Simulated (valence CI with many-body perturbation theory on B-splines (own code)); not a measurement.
The numbers below are computed, except where a source is named.
**Run record, Th LXXVIII**

Method: configuration interaction combined with many-body perturbation theory (CI+MBPT): three valence electrons over a frozen Dirac-Fock core [Ne], radial functions for each j: 6 s, 6 p, 5 d, 3 f, 1 g, with Breit, model QED; selected single and double excitations, second order for the rest, scaled by the run's own slope (own B-spline code, finite nucleus).

Command, and the settings that its task file holds:

```sh
python run_cv.py task.json out
```

```
atom Th  Z=90  mass_number=232  rms_radius_fm=5.7848
core [Ne]
valence 3s2 3p1
avg = 1
basis = S
breit = 1
cap = 10000
capref = 1200
cscale = 1
de = 0.0
dress = 0
eps = 2e-08
extrap = 1
h = 0.27
hh = 1
l2 = 3
lcore = 6
maxit = 60
n2 = 5
natural = 1
nlev = 21
nno = [3, 3, 3, 2, 1]
nroot = 26
nsp = [3, 3, 2, 1, 0]
pt2 = 1
qed = 1
rpa = 1
s1 = 0
s2 = 0
s3 = 0
screen = 1
tol = 2e-05
whole = 1
```

It took 6.1 s on 1 thread of Intel(R) Xeon(R) 6975P-C (Granite Rapids), with other jobs on the host.

Log. The first blocks belong to the next ion, which gives the ionisation energy. Fields: 2J, parity (1 odd), roots, reference size, generating configurations, candidates as configurations/state functions, variational space P, stored matrix elements, Davidson steps; e2 is the range of second-order energies in hartree. The first line gives the box (bohr), its intervals, the orbitals and the steps of their self-consistent field. Window is the range of levels sought, series limit the energy at which the first omitted orbital would enter, core excitation an estimate of the first excitation out of the core, left out the lowest levels not solved, and shifts from estimates the range by which levels moved from their first estimate, all in cm⁻¹.

```
rmax 1.1 intervals 53 orbitals 36 references ['3s2 3p', '3s2 3d', '3s 3p2', '3s 3p 3d', '3p3'] scf 2 t 0.4
2J=0 par=0 roots 2 ref 15 generators 2 cand 92/92 P 107/107 nnz 0 it 0
   second order: generators 4 cand 0/0 e2 -0.00000 -0.00000
reference levels 433, estimated 79, window 17290469 1/cm; series limit 60274637, core excitation 100170129
2J=1 par=1 roots 3 ref 37 generators 5 cand 147/240 P 1014/1485 nnz 0 it 2
2J=1 par=1 roots 3 ref 37 generators 8 cand 136/226 P 1045/1527 nnz 0 it 3
   second order: generators 10 cand 105/184 e2 -0.00000 -0.00000
2J=1 par=0 roots 4 ref 41 generators 6 cand 128/167 P 1062/1578 nnz 0 it 3
2J=1 par=0 roots 4 ref 41 generators 8 cand 102/137 P 1102/1626 nnz 0 it 4
   second order: generators 9 cand 62/89 e2 -0.00000 -0.00000
2J=3 par=1 roots 6 ref 60 generators 7 cand 170/367 P 1235/2549 nnz 1.1e+06 it 4
2J=3 par=1 roots 6 ref 60 generators 13 cand 140/291 P 1272/2643 nnz 1.2e+06 it 4
   second order: generators 14 cand 103/197 e2 -0.00000 -0.00000
2J=3 par=0 roots 6 ref 65 generators 8 cand 137/260 P 1285/2649 nnz 1.2e+06 it 3
2J=3 par=0 roots 6 ref 65 generators 12 cand 91/175 P 1304/2686 nnz 1.2e+06 it 4
   second order: generators 13 cand 72/138 e2 -0.00000 -0.00000
2J=5 par=0 roots 5 ref 63 generators 8 cand 231/541 P 1252/2782 nnz 1.3e+06 it 3
2J=5 par=0 roots 5 ref 63 generators 11 cand 139/321 P 1292/2868 nnz 1.4e+06 it 4
   second order: generators 12 cand 99/235 e2 -0.00000 -0.00000
2J=5 par=1 roots 4 ref 55 generators 5 cand 211/538 P 1204/2703 nnz 1.2e+06 it 4
2J=5 par=1 roots 4 ref 55 generators 8 cand 166/389 P 1240/2805 nnz 1.3e+06 it 3
   second order: generators 10 cand 130/287 e2 -0.00000 -0.00000
2J=7 par=1 roots 2 ref 36 generators 3 cand 244/603 P 1019/2221 nnz 0 it 3
2J=7 par=1 roots 2 ref 36 generators 4 cand 181/435 P 1063/2336 nnz 0 it 3
   second order: generators 5 cand 137/320 e2 -0.00000 -0.00000
left out: unestimated 25236597, estimated 19167338, shifts from estimates -0 to 1
operators 0.3
```

The Davidson iterations converged.

No measured spectrum was set against this ion. As an estimate, large intervals hold to a few tenths of a per cent, small ones and those within an open d or f shell to about a per cent.

```
Valence energy                            : -1243.211 hartree
Ionisation energy                         : 10971 eV (NIST: 10970 ± 120 eV (theoretical))
Reference configurations for the orbitals : 3s2 3p, 3s2 3d, 3s 3p2, 3s 3p 3d, 3p3
Radial orbitals                           : 36
Box radius                                : 1.081 bohr
Largest variational space                 : 2868
Lowest levels                             : (3s^2 3p1/2) J=1/2 0.00, (3s 3p1/2^2) J=1/2 1886.7, (3s^2 3p3/2) J=3/2 7614.1, (3s 3p1/2 3p3/2) J=3/2 [a] 9166.0, (3s 3p1/2 3p3/2) J=5/2 9362.9, (3s 3p1/2 3p3/2) J=3/2 [b] 9547.3, (3s 3p1/2 3p3/2) J=1/2 9682.8, (3s^2 3d3/2) J=3/2 10083, (3s 3p1/2 3d3/2) J=3/2 [a] 11319, (3p1/2^2 3p3/2) J=3/2 11487, (3s 3p1/2 3d3/2) J=5/2 11543, (3s^2 3d5/2) J=5/2 11583, (3s 3p1/2 3d3/2) J=1/2 11836, (3s 3p1/2 3d3/2) J=3/2 [b] 11950 × 10³ cm⁻¹
```

Levels are named by their leading jj configuration (3d3/2^4 stands for four electrons in 3d with j = 3/2), which in mixed levels can hold well under half, so a name can repeat and another be missing. Letters in brackets count levels of one name in rising energy.
